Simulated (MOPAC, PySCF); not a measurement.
C₁₀H₉B, SMILES `c1cc2-c(ccc2)c(cc1)B`, neutral singlet in the gas phase. 

Cartesian coordinates (Å):
```xyz
20

B     -0.3545     2.7640     0.2240
C     -0.5243     1.2229     0.0739
C     -1.8596     0.7915    -0.0507
C     -2.4045    -0.4877    -0.1977
C     -1.7694    -1.7237    -0.2647
C     -0.3993    -1.9957    -0.2007
C      0.6607    -1.1135    -0.0561
C      2.0117    -1.4927    -0.0037
C      2.7842    -0.3360     0.1469
C      1.9536     0.7974     0.1940
C      0.6187     0.3890     0.0734
H     -1.3433     3.4605     0.2158
H      0.7203     3.2956     0.3487
H     -2.5993     1.5968    -0.0277
H     -3.4965    -0.5191    -0.2708
H     -2.4230    -2.5928    -0.3826
H     -0.1174    -3.0518    -0.2750
H      2.3779    -2.5167    -0.0703
H      3.8731    -0.3125     0.2177
H      2.2911     1.8245     0.3056
```
Charge 0, spin multiplicity 1.

All levels are single points at this geometry (PBE0-D3(BJ)/def2-SVP); Pople sets use spherical d functions. Orbital energies aren't observables, and empty levels follow the basis.

PM7 in MOPAC gives HOMO (eV) = -8.22.

Q: Estimate the HOMO (eV) from each of these levels: PBE-D3(BJ)/def2-TZVP in PySCF; PBE0-D3(BJ)/def2-TZVP in PySCF; ωB97X-D3(BJ)/def2-TZVP in PySCF; B3LYP/3-21G in PySCF; BP86/6-31G* in PySCF; HF/3-21G in PySCF; PM3 in MOPAC; PM6 in MOPAC.

A: 
| level | HOMO (eV) |
|---|---|
| PBE-D3(BJ)/def2-TZVP in PySCF | -5.11 |
| PBE0-D3(BJ)/def2-TZVP in PySCF | -5.87 |
| ωB97X-D3(BJ)/def2-TZVP in PySCF | -7.76 |
| B3LYP/3-21G in PySCF | -5.45 |
| BP86/6-31G* in PySCF | -4.88 |
| HF/3-21G in PySCF | -7.15 |
| PM3 in MOPAC | -8.18 |
| PM6 in MOPAC | -8.19 |
